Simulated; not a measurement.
Cost and result up the ladder for PTCDA, `O=C1OC(=O)c2ccc3c4ccc5c6c(ccc(c7ccc1c2c73)c64)C(=O)OC5=O` (38 atoms). Charge 0, multiplicity 1. Geometry: PBE-D4/def2-SVP.

```xyz
38

O     4.102   -0.370    4.593
C     2.929   -0.308    4.303
O     1.994   -0.312    5.334
C     0.612   -0.246    5.173
O    -0.082   -0.259    6.163
C     0.104   -0.166    3.783
C    -1.272   -0.098    3.557
C    -1.769   -0.021    2.248
C    -0.918   -0.010    1.127
C    -1.431    0.070   -0.246
C    -2.808    0.140   -0.530
C    -3.290    0.216   -1.845
C    -2.402    0.226   -2.921
C    -1.002    0.157   -2.682
C    -0.104    0.167   -3.783
C     1.272    0.100   -3.557
C     1.769    0.023   -2.247
C     0.918    0.010   -1.127
C     1.431   -0.071    0.246
C     2.807   -0.142    0.530
C     3.290   -0.219    1.845
C     2.402   -0.227    2.921
C     1.002   -0.157    2.682
C     0.501   -0.078    1.340
C    -0.501    0.078   -1.340
C    -0.612    0.248   -5.173
O     0.082    0.262   -6.163
O    -1.994    0.313   -5.334
C    -2.929    0.307   -4.303
O    -4.102    0.369   -4.593
H    -1.948   -0.106    4.424
H    -2.857    0.031    2.110
H    -3.538    0.135    0.290
H    -4.369    0.270   -2.053
H     1.948    0.110   -4.424
H     2.857   -0.028   -2.110
H     3.537   -0.139   -0.290
H     4.369   -0.274    2.053
```

The program on 2 threads of AMD EPYC 7R13 on a shared host and a share (18 GiB) of an NVIDIA H100 80GB HBM3. Times are rough, and most runs start from the orbitals of an earlier one. PBE0-D4/def2-TZVP serves as the yardstick here, not as an exact answer. Differences are given only for rows in sets of like size (and for xTB, whose basis is part of the method), since another set adds its own error. Binding counts from free atoms at the same level (O triplet, C triplet, H doublet; other spins of the atoms weren't run), without zero-point energy or a counterpoise term.

B3LYP takes the VWN-RPA correlation. Correlated methods freeze 30 core orbitals. The rows differ in basis, and correlated rows in double-zeta sets carry the largest basis error. Single mean-field runs in def2-SVP, def2-TZVP are fitted with def2-universal-jkfit.

Run but left out: HF/STO-3G, HF/6-31G, HF/def2-TZVP (restricted singlet, unstable in another Hartree–Fock run and untested here).

Correlated methods converge slowly with the basis, most of all in double-zeta sets.

```json
{"level": "PBE0-D4/def2-SVP", "functions": "460", "wall time": "4.9 s", "binding energy per atom (eV)": "6.14", "difference from PBE0-D4/def2-TZVP (eV)": "–", "remarks": "–"}
{"level": "PBE-D4/def2-SVP", "functions": "460", "wall time": "6 s", "binding energy per atom (eV)": "6.35", "difference from PBE0-D4/def2-TZVP (eV)": "–", "remarks": "–"}
{"level": "B3LYP-D4/6-31G", "functions": "286", "wall time": "7.5 s", "binding energy per atom (eV)": "5.68", "difference from PBE0-D4/def2-TZVP (eV)": "–", "remarks": "–"}
{"level": "PBE-D4/def2-TZVP", "functions": "978", "wall time": "8.5 s", "binding energy per atom (eV)": "6.22", "difference from PBE0-D4/def2-TZVP (eV)": "0.20", "remarks": "–"}
{"level": "PBE0-D4/def2-TZVP", "functions": "978", "wall time": "8.5 s", "binding energy per atom (eV)": "6.02", "difference from PBE0-D4/def2-TZVP (eV)": "0.00", "remarks": "–"}
{"level": "MP2/def2-SVP", "functions": "460", "wall time": "10 s", "binding energy per atom (eV)": "5.91", "difference from PBE0-D4/def2-TZVP (eV)": "–", "remarks": "restricted SCF unstable"}
{"level": "B3LYP-D4/def2-TZVP", "functions": "978", "wall time": "12 s", "binding energy per atom (eV)": "5.88", "difference from PBE0-D4/def2-TZVP (eV)": "-0.14", "remarks": "–"}
{"level": "r2SCANh-D4/def2-TZVP", "functions": "978", "wall time": "12 s", "binding energy per atom (eV)": "5.90", "difference from PBE0-D4/def2-TZVP (eV)": "-0.12", "remarks": "–"}
{"level": "r2SCAN-D4/def2-TZVP (with forces)", "functions": "978", "wall time": "16 s", "binding energy per atom (eV)": "5.96", "difference from PBE0-D4/def2-TZVP (eV)": "-0.06", "remarks": "–"}
```
